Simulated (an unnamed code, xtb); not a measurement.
One start, two levels: [WO2F]+, start shape: T-shaped, trans F/O.

```xyz
4

W      0.0159    -0.3871     0.3122
F      0.6709     1.0012     1.7736
O     -0.5978    -1.6880    -1.0570
O     -0.0889     1.0738    -1.0288
```
Charge +1, spin multiplicity 1.

With GFN2-xTB (xtb 6.7.1) the first stationary point (minimum) lies 188.9 kJ/mol below the start; the intended bonds are there, in a shape that is pyramidal, angles summing to 325°; point group Cs.

Task: What does PBE0-D3(BJ)/def2-TZVP with def2 ECPs, restricted (unnamed code) give from the same start?

Result: The same connectivity: the first stationary point (minimum) lies 676.4 kJ/mol below the start; the intended bonds are there, in a shape that is pyramidal, angles summing to 315°; point group Cs.
Bond lengths (Å): W1–F2 1.807, W1–O3 1.667, W1–O4 1.667; angles (°): F2–W1–O3 105.8, F2–W1–O4 105.8, O3–W1–O4 103.6. The run left the plane of its flat start without a push: numerical noise or an electronic solution of lower symmetry broke it. Spin–orbit coupling is left out, which matters for heavy atoms. Bonds are judged by distance (1.2 times the sum of covalent radii, 1.32 for bridging hydrogen, 1.5 where pieces are held stiffly; atoms across a flat four-ring of two O, N, S or halogen bridges, and doubly bridged s-block atoms, are not joined).
